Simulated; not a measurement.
Results of a calculation; reference values are marked as such.
Q: Species: Db III. Configuration: [Rn] 5f13 6d2 7s1 7p1 (not the ground configuration). Code: a radial shooting solver on a logarithmic mesh with Libxc functionals. Model: Dirac Kohn-Sham, BLYP, spin-unpolarised, spherical densities, finite nucleus; open shells fill j = l - 1/2 first; Fermi nuclear charge, rms radius 5.96 fm (estimated from 0.836 A^(1/3) + 0.57 fm). Some entries of the table are withheld. Estimate them.

orbital,occ.,eigenvalue (Ry),<r> (bohr)
1s1/2,2,-11841.61,0.01106
2s1/2,2,-2334.710,(1)
2p1/2,2,-2267.140,0.03592
2p3/2,4,-1710.538,0.04809
3s1/2,2,-614.8383,0.1195
3p1/2,2,-582.6302,0.1111
3p3/2,4,-450.0622,0.1328
3d3/2,4,-399.5245,0.1136
3d5/2,6,-375.1251,0.1197
4s1/2,2,(2),0.2570
4p1/2,2,-154.6079,0.2531
4p3/2,4,-117.8398,0.2937
4d3/2,4,-93.76475,0.2861
4d5/2,6,-87.44972,0.2974
4f5/2,6,-55.74304,0.2781
4f7/2,8,-53.93935,0.2834
5s1/2,2,-42.20491,0.5159
5p1/2,2,-35.63046,0.5280
5p3/2,4,-25.66354,0.6111
5d3/2,4,(3),0.6581
5d5/2,6,(4),0.6851
6s1/2,2,-7.88908,1.102
6p1/2,2,(5),1.200
6p3/2,4,(6),1.444
5f5/2,6,-3.69988,0.8690
5f7/2,7,-3.44536,0.8923
6d3/2,2,-1.67975,1.973
7s1/2,1,-1.66337,2.664
6d5/2,0,-1.54922,2.087
7p1/2,1,-1.20576,3.120
7p3/2,0,-0.97844,3.678

A: 
(1) 2s1/2 <r> (bohr): 0.04547
(2) 4s1/2 eigenvalue (Ry): -169.9568
(3) 5d3/2 eigenvalue (Ry): -16.05398
(4) 5d5/2 eigenvalue (Ry): -14.59632
(5) 6p1/2 eigenvalue (Ry): -5.75957
(6) 6p3/2 eigenvalue (Ry): -3.99379

Time and hardware: the calculation behind this took 0.2 s (wall time) on one thread (processor not recorded).
